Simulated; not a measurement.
Fractional charge and spin in the 7p shell of livermorium: the spin-up occupation runs from 2 to 3 and the spin-down occupation from 0 to 1; the fullest corner is Lv, [Rn] 5f14 6d10 7s2 7p(up 3, down 1). Calculated with a radial shooting solver on a logarithmic mesh with Libxc functionals: scalar-relativistic Kohn-Sham, PBE, spin-polarised, spherical densities, finite nucleus; Fermi nuclear charge, rms radius of each element as measured or else 0.836 A^(1/3) + 0.57 fm. Energy (eV) above the fullest corner. The planes named below are the two flat planes that join the four corners, with an edge along up + down = one added electron.

| down \ up | 2 | 2.25 | 2.5 | 2.75 | 3 |
|---|---|---|---|---|---|
| 0 | 24.128 | 19.298 | 14.945 | 11.063 | 7.641 |
| 0.25 | 19.654 | 15.332 | 11.478 | 8.081 | 5.134 |
| 0.5 | 15.633 | 11.809 | 8.440 | 5.517 | 3.031 |
| 0.75 | 12.059 | 8.721 | 5.827 | 3.365 | 1.324 |
| 1 | 8.923 | 6.059 | 3.625 | 1.610 | 0.000 |

Corners above the fullest one (they belong to Lv+ and the next ion): (up 3, down 0) 7.641 eV, (up 2, down 1) 8.923 eV, (up 2, down 0) 24.128 eV. With half an added electron in each spin the energy lies 0.158 eV from the planes, and with half an added electron in spin up alone -0.939 eV. The planes are only a guide here: the flat-plane condition holds for ground states with one frontier orbital, while this shell is degenerate and averaged over m.

Run times: 25 timed runs behind this took 0.4 to 0.51 s of wall time each (median 0.45 s), on one thread of Intel Xeon Platinum 8488C. The hosts were shared with other jobs, which can slow a run.
